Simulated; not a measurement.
Problem. Species: Bh2+. Configuration: [Hg] 5f14 6p4 6d4 7s1 7p2 (not the ground configuration). Method: scalar-relativistic Kohn-Sham, exchange-only r2SCAN, spin-polarised, spherical densities, finite nucleus; open shells are filled with parallel spins first (spin-orbit coupling, left out, can overturn this in heavy ions); meta-GGA in the generalised Kohn-Sham scheme; Fermi nuclear charge, rms radius 5.97 fm (estimated from 0.836 A^(1/3) + 0.57 fm); computed with a radial shooting solver on a logarithmic mesh with Libxc functionals. Some entries of the table are withheld. Estimate them.

| orbital | occ. | eigenvalue (eV) | r(max) (bohr) | <1/r> (bohr^-1) |
|---|---|---|---|---|
| 1s up | 1 | -170071.2 | 0.005937 | 166.9 |
| 1s down | 1 | -170070.9 | 0.005937 | 166.9 |
| 2s up | 1 | -33927.28 | 0.03746 | 39.44 |
| 2s down | 1 | -33927.00 | 0.03746 | 39.44 |
| 2p up | 3 | -26298.03 | 0.03389 | 29.47 |
| 2p down | 3 | -26297.69 | 0.03389 | 29.47 |
| 3s up | 1 | -9011.365 | 0.1076 | 14.23 |
| 3s down | 1 | -9011.268 | 0.1076 | 14.23 |
| 3p up | 3 | -6955.499 | 0.1146 | 11.51 |
| 3p down | 3 | -6955.392 | 0.1146 | 11.51 |
| 3d up | 5 | -5578.471 | 0.09472 | 10.43 |
| 3d down | 5 | -5578.257 | 0.09472 | 10.43 |
| 4s up | 1 | -2533.194 | 0.2385 | 6.228 |
| 4s down | 1 | -2532.845 | 0.2385 | 6.227 |
| 4p up | 3 | -1864.899 | 0.2629 | 5.201 |
| 4p down | 3 | -1864.598 | 0.2629 | 5.201 |
| 4d up | 5 | -1337.559 | 0.2655 | 4.666 |
| 4d down | 5 | -1337.195 | 0.2655 | 4.666 |
| 4f up | 7 | -829.9220 | 0.2254 | 4.312 |
| 4f down | 7 | -829.5655 | 0.2254 | 4.312 |
| 5s up | 1 | -646.1404 | 0.4803 | 2.905 |
| 5s down | 1 | -645.1204 | 0.4805 | 2.904 |
| 5p up | 3 | -428.9107 | 0.5436 | 2.424 |
| 5p down | 3 | -428.1359 | 0.5439 | 2.422 |
| 5d up | 5 | -241.1483 | 0.6001 | 2.060 |
| 5d down | 5 | -240.3209 | 0.6004 | 2.063 |
| 6s up | 1 | -130.8672 | 0.9788 | 1.281 |
| 6s down | 1 | -126.0995 | 0.9697 | 1.309 |
| 6p up | 3 | -75.6819 | 1.182 | 0.9989 |
| 6p down | 1 | -68.5152 | 1.166 | 1.024 |
| 5f up | 7 | -68.1766 | 0.6849 | 1.580 |
| 5f down | 7 | -66.2069 | 0.6823 | 1.605 |
| 6d up | 4 | -30.8824 | 1.538 | 0.7075 |
| 7s up | 1 | -29.3319 | 2.202 | 0.5317 |
| 6d down | 0 | -22.5874 | 1.517 | 0.7141 |
| 7s down | 0 | -20.9251 | 2.203 | 0.5153 |
| 7p up | 2 | -17.4396 | 2.831 | (1) |

Solution. 
(1) 7p up <1/r> (bohr^-1): 0.4079

The run behind this took 0.43 s of wall time on one thread (processor not recorded).
